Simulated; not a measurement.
The input (input.yaml):

```yaml
crystal:
  periodic: [false, false, false]
  atoms:
    - { symbol: Ga, position_ang: [-1.117818, 0.96072, -0.444384] }
    - { symbol: C, position_ang: [0.635305, -1.807363, -0.188825] }
    - { symbol: H, position_ang: [-0.645514, 0.486921, -1.849419] }
    - { symbol: H, position_ang: [-2.006503, 0.254583, 0.631252] }
    - { symbol: H, position_ang: [0.60782, 2.269098, 0.670278] }
    - { symbol: F, position_ang: [-1.251592, 2.747294, -0.353753] }
    - { symbol: H, position_ang: [1.073419, -0.839898, 0.031754] }
    - { symbol: O, position_ang: [0.682042, 1.3009, 0.689953] }
    - { symbol: H, position_ang: [-0.410758, -1.838979, 0.143887] }
    - { symbol: H, position_ang: [1.198831, -2.594978, 0.329376] }
    - { symbol: H, position_ang: [0.67645, -1.981342, -1.271735] }
    - { symbol: H, position_ang: [0.55832, 1.042943, 1.611516] }
basis:
  gaussian: { orbitals: def2-SVP }
hamiltonian:
  xc: pbe0
  dispersion: d4
relax:
  f_tol: 0.03
  max_steps: 50
```

Run as:

```bash
$ dft run input.yaml --threads 2 --pin off --max-ram 3072MiB --backend cpu --events-out ev --progress --plain --runs-dir out
```

Hardware: 2 threads of Intel(R) Xeon(R) Platinum 8488C (Sapphire Rapids), on a shared host.

Question: Roughly how long does this run take, and how much memory?

Answer: 25 s, with a peak of 0.28 GiB, for 9 ionic steps.
